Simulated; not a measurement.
Values are calculated unless marked as measured or tabulated.
Correlation energies from several functionals, in hartree. Species: Ge4+ [Ar] 3d10; Hs+ [Rn] 5f14 6d5 7s2; Hs+ [Rn] 5f14 6d5 7s2; Fr4+ [Hg] 6p3; Kr [Kr]. Level of theory: non-relativistic Kohn-Sham, exchange-only B88, spin-polarised, spherical densities, point nucleus (a radial shooting solver on a logarithmic mesh with Libxc functionals). Every spin shell is full or empty, so the densities are truly spherical. Functionals are evaluated on that one density, not self-consistently.

functional     Ge4+      Hs+      Hs+     Fr4+       Kr
PW92        -2.6711  -11.617  -11.617  -8.8826  -3.2670
VWN5        -2.6839  -11.662  -11.662  -8.9186  -3.2816
PZ          -2.6673  -11.628  -11.628  -8.8896  -3.2652
Wigner      -1.5130  -5.7261  -5.7261  -4.4529  -1.9078
PBE         -1.4076  -7.0200  -7.0200  -5.2230  -1.7615
PBEsol      -1.6072  -7.8074  -7.8074  -5.8430  -2.0118
LYP         -1.4040  -5.9379  -5.9379  -4.5708  -1.7487
P86         -1.5954  -7.8545  -7.8545  -5.8706  -2.0040
AM05        -2.4671  -11.019  -11.019  -8.3866  -3.0188
TPSS        -1.4105  -7.0138  -7.0138  -5.2185  -1.7651
revTPSS     -1.4288  -7.0629  -7.0629  -5.2587  -1.7924
SCAN        -1.4005  -7.0906  -7.0906  -5.2509  -1.7585
B95         -1.7059  -8.7937  -8.7937  -6.5348  -2.1098
Tao-Mo      -1.3451  -6.8961  -6.8961  -5.1108  -1.6828

Timing: 5 timed runs behind this needed 0.23 to 0.49 s of wall time each (median 0.43 s), on one thread (processor not recorded).
